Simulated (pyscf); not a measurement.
## `[SiH3][O][ZnH]`, singlet

Gas-phase minimum from PySCF at ωB97X-D3(BJ)/def2-SVP, one conformer. 

```
O
Si 1 1.6365
Zn 1 1.7672 2 144.27
H 2 1.4938 1 110.77 3 154.40
H 2 1.4978 4 107.78 1 -122.52
H 2 1.5010 4 107.58 5 -115.02
H 3 1.5149 2 164.89 4 149.10
```
Charge 0, spin multiplicity 1.

Properties at ωB97X-D3(BJ)/def2-SVP:

```yaml
harmonic_wavenumbers_unscaled: 12, 80, 460, 462, 504, 748, 757, 968, 973, 1037, 1069, 1964, 2199, 2219, 2245 cm⁻¹
zero_point_energy: 22.4 kcal/mol
rotational_symmetry_number: 1
Entropy of this conformer at 298 K and 1 atm, rigid rotor and harmonic oscillator, modes under 100 cm⁻¹ raised to 100: 313.1 J/(mol K)
dipole_moment: 1.77 D
```

Single-point totals, which compare only within one level (frozen core for MP2 and CC):

```json
[
 {"level": "ωB97X-D3(BJ)/def2-TZVP", "total energy (hartree)": "-2146.60987"},
 {"level": "PBE/def2-TZVP", "total energy (hartree)": "-2146.09660"},
 {"level": "r²SCAN/def2-TZVP", "total energy (hartree)": "-2146.52637"},
 {"level": "B3LYP-D3(BJ)/def2-TZVP", "total energy (hartree)": "-2146.69234"},
 {"level": "PBE0-D3(BJ)/def2-TZVP", "total energy (hartree)": "-2146.14952"},
 {"level": "M06-2X/def2-TZVP", "total energy (hartree)": "-2146.52359"},
 {"level": "ωB97M-D3(BJ)/def2-TZVP", "total energy (hartree)": "-2146.69225"},
 {"level": "HF/def2-TZVPP", "total energy (hartree)": "-2144.02447"},
 {"level": "MP2/def2-TZVPP", "total energy (hartree)": "-2145.17857"},
 {"level": "CCSD/def2-TZVPP", "total energy (hartree)": "-2145.12907"},
 {"level": "CCSD(T)/def2-TZVPP", "total energy (hartree)": "-2145.15937"}
]
```

The lowest mode is so soft that the shape along it may change with the basis. Soft torsions are taken as harmonic, which can shift the entropy by several J/(mol K). The frozen core leaves the outer d or s,p core shells of the metals and heavy elements correlated in the MP2 and CC values, and def2-TZVPP describes them poorly, so these totals are far from the basis limit. Elements up to Kr have no core potential and no relativistic terms here.
